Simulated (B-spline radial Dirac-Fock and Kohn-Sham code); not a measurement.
Compton profile of Fr⁷¹⁺

System: the Fr⁷¹⁺ ion, configuration 1s2 2s2 2p6 3s2 3p4.

The run's input, task.json:

```json
{"items": [{
  "Z": 87,
  "q": 71,
  "cfg": [[1, 0, 2], [2, 0, 2], [2, 1, 6], [3, 0, 2], [3, 1, 4]],
  "A": 223,
  "rrms": 5.6951,
  "do": ["scatter"],
  "s": [0.0, 0.05, 0.07, 0.08, 0.11, 0.13, 0.17, 0.21, 0.26, 0.33, 0.41, 0.51, 0.64, 0.8, 1.0, 1.26, 1.58, 1.98, 2.48, 3.11, 3.89, 4.88, 6.11],
  "pz": [0, 0.1, 0.14, 0.19, 0.26, 0.35, 0.48, 0.66, 0.9, 1.2, 1.7, 2.3, 3.2, 4.3, 6.0, 8.2, 11.0, 15.0, 21.0, 29.0, 39.0],
  "hv_scatter": [2000, 5000, 10000, 17479.3, 30000, 50000, 100000, 200000]
}]}
```

Command: `python xray_run.py task.json out`

Method: the impulse approximation on Dirac-Fock densities. Computed with a radial atomic solver. pz is in atomic units of momentum; subshell profiles are per electron, for a selection of subshells; open shells are spread over both j values by their weights.

```
  pz  J total   J 2s1/2  J 2p3/2   J 3s1/2  J 3p3/2
   0   0.4205    0.0285   0.0160    0.0571   0.0363
0.66   0.4196    0.0284   0.0160    0.0567   0.0363
 0.9   0.4188    0.0284   0.0160    0.0563   0.0363
 1.2   0.4175    0.0283   0.0160    0.0557   0.0363
 1.7   0.4145    0.0282   0.0160    0.0544   0.0363
 2.3   0.4097    0.0280   0.0160    0.0523   0.0362
 3.2   0.3998    0.0275   0.0160    0.0483   0.0360
 4.3   0.3840    0.0267   0.0159    0.0422   0.0355
   6   0.3530    0.0252   0.0159    0.0319   0.0335
 8.2   0.3058    0.0227   0.0158    0.0198   0.0289
  11   0.2454    0.0191   0.0154   0.00985   0.0206
  15   0.1772    0.0137   0.0143   0.00542  0.00965
  21   0.1191   0.00712   0.0117   0.00499  0.00270
  29  0.07708   0.00247  0.00773   0.00258  0.00195
  39  0.04443  0.000868  0.00392  0.000577  0.00147
```

J(0) = 0.4205. The 3s1/2 subshell gives the largest part, 27 %.

Mean momentum ⟨p⟩ by subshell (a.u.): 1s1/2 100, 2s1/2 36.2, 2p1/2 47.0, 2p3/2 39.2, 3s1/2 19.8, 3p1/2 23.3, 3p3/2 21.1.
